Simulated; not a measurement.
The same ligand exchange along the group F, Cl, Br, I.

Isolated molecules relaxed with PBE0-D4/def2-TZVP; ΔE leaves out vibrations. CCSD(T)/CBS is the MP2 limit (def2-TZVPP, def2-QZVPP) plus CCSD(T) − MP2 in def2-TZVPP, frozen cores. This one scheme is used for every species. DFT in def2-TZVPP. def2 core potentials past Kr. For Br, Ga, I outer-core shells are correlated without core-valence functions, which leaves a few kJ/mol of doubt a bond. Scalar relativity is left out up to krypton. One conformer a species, not always the lowest.

```json
{"reaction": "`[F][GaH2]` + `N#CO` → `N#C[O][GaH2]` + H–F", "CCSD(T)/CBS(def2) (kJ/mol)": "?"}
{"reaction": "`[Cl][GaH2]` + `N#CO` → `N#C[O][GaH2]` + HCl", "CCSD(T)/CBS(def2) (kJ/mol)": "25"}
{"reaction": "`[GaH2][Br]` + `N#CO` → `N#C[O][GaH2]` + HBr", "CCSD(T)/CBS(def2) (kJ/mol)": "36"}
{"reaction": "`[GaH2][I]` + `N#CO` → `N#C[O][GaH2]` + HI", "CCSD(T)/CBS(def2) (kJ/mol)": "39"}
```

(1) Fill in the missing values. (An estimate is asked.)

Largest T1 diagnostic: 0.015, for `N#C[O][GaH2]`.

Answers

(1) Computed: `[F][GaH2]` + `N#CO` → `N#C[O][GaH2]` + H–F: -10.0 kJ/mol.

Wall times of runs on species here (2 to 6 atoms): PBE0-D4/def2-TZVPP single point (10 runs), 0.15 to 2.6 s each; PBE0-D4/def2-TZVP vibrational analysis (10 runs), 1.2 to 67 s each. They ran on 2 to 4 threads of AMD EPYC 7R13 or Arm Neoverse V2 (where recorded). Some hosts were shared, and the program was a development build.
